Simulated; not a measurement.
Values are calculated unless marked as measured or tabulated.
Question: Isoelectronic series with 6 electrons, each ion in its NIST ground configuration. Code: a radial shooting solver on a logarithmic mesh with Libxc functionals. Model: Dirac Kohn-Sham, BLYP, spin-unpolarised, spherical densities, point nucleus; open shells are shared between the two j in proportion to 2j + 1. Total energies (hartree) and orbital eigenvalues (eV) (* marks an orbital that is empty in some or all of the ions):

ion    configuration  E (hartree)     3p1/2*     3s1/2*      2p3/2      2p1/2      2s1/2      1s1/2
Fr81+   [He] 2s2 2p2  -12437.2005  -11454.43  -11591.94  -23845.55  -27004.33  -27391.84  -111373.1
Ra82+   [He] 2s2 2p2  -12770.6183  -11772.35  -11912.64  -24437.86  -27775.02  -28171.27  -114386.2
Ac83+   [He] 2s2 2p2  -13110.5085  -12096.47  -12239.60  -25037.93  -28562.28  -28967.53  -117458.5
Pa85+   [He] 2s2 2p2  -13810.3355  -12763.90  -12912.89  -26261.47  -30188.37  -30612.37  -123786.0
U86+    [He] 2s2 2p2  -14170.6086  -13107.51  -13259.52  -26885.00  -31028.15  -31461.95  -127044.5
Np87+   [He] 2s2 2p2  -14538.0280  -13457.92  -13613.03  -27516.40  -31886.46  -32330.36  -130368.2
Pu88+   [He] 2s2 2p2  -14912.7862  -13815.32  -13973.60  -28155.69  -32763.84  -33218.15  -133759.0
Am89+   [He] 2s2 2p2  -15295.0872  -14179.88  -14341.40  -28802.91  -33660.89  -34125.94  -137218.7
Cm90+   [He] 2s2 2p2  -15685.1470  -14551.79  -14716.65  -29458.09  -34578.23  -35054.38  -140749.4
Bk91+   [He] 2s2 2p2  -16083.1947  -14931.26  -15099.53  -30121.24  -35516.53  -36004.14  -144353.0
Cf92+   [He] 2s2 2p2  -16489.4741  -15318.50  -15490.28  -30792.39  -36476.48  -36975.95  -148032.0
Es93+   [He] 2s2 2p2  -16904.2441  -15713.74  -15889.13  -31471.58  -37458.84  -37970.59  -151788.5

Estimate the row of Th84+ ([He] 2s2 2p2).

Answer: E (hartree) -13457.0263; 3p1/2* -12426.94; 3s1/2* -12572.97; 2p3/2 -25645.79; 2p1/2 -29366.58; 2s1/2 -29781.07; 1s1/2 -120591.2.

Run times: 13 timed runs behind this needed 0.07 to 0.08 s of wall time each (median 0.07 s), on one thread (processor not recorded).
